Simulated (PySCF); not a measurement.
## Unknown compound

An unknown has the formula C5H6ClN3. Its calculated NMR data are:

¹H NMR (600 MHz, computed): δ 2.77 (s, 3H), 2.43 (s, 3H).

¹³C{¹H} NMR (computed): δ 169.3 (C), 162.5 (C), 133.0 (C), 22.8 (CH3), 15.1 (CH3).

Rapidly exchanging positions averaged, non-relativistic, single conformer, no solvent model. Coordinates at the GFN2-xTB level; shieldings: GIAO PBE0/pcSseg-1; PySCF 2.14.

Scale: ¹H (31.72 ppm) and ¹³C (186.93 ppm) against TMS (reference shieldings calculated alike).

Q: Which candidate is it?
A. Cc1nnnc(Cl)c1C
B. Clc1nncn1C1CC1
C. NCc1cnc(Cl)nc1

A: A. 

The formula gives 4 degrees of unsaturation (1 ring in the answer). 5 carbon signals for 5 carbons: no two carbons are equivalent. Carbon types of the structure: 3 × C, 2 × CH3, which accounts for all hydrogens. δC 169.3: aromatic carbon bearing chlorine. δC 162.5: substituted aromatic carbon next to a ring nitrogen. δC 133.0: substituted aromatic carbon. δC 22.8, 15.1: methyl carbon on an aromatic ring; aliphatic region, no heteroatom directly attached. δH 2.77, 2.43: hydrogen on a methyl carbon on an aromatic ring; benzylic-type position, deshielded by the ring.

The others: Clc1nncn1C1CC1 would give 4 carbon signals, not 5; NCc1cnc(Cl)nc1 would give 4 carbon signals, not 5.

Carbons that carry Cl, above all several Cl atoms, come out too deshielded, partly because spin–orbit coupling is missing. Shifts are as computed. Against solution values, carbons near 30 ppm lie about +3 ppm off and those near 130 ppm about +5 ppm; carbons on Cl a further +6 ppm. Of 1211 compounds with measured shifts, 218 miss one by over three times the rms of a fit or turn the order of signals round; such compounds aren't used in these exercises. Multiplicities follow the n + 1 count of equivalent neighbours, as no J values were calculated; m marks all less simple cases, F and P coupling included.

Time and hardware: 3 timed runs behind this (PBE0/pcSseg-1 NMR shielding; inputs of 15 atoms) needed 28 s to 1.8 min of wall time each, on one thread of Intel Xeon Platinum 8488C (where recorded). Some hosts were shared, so the times are rough.
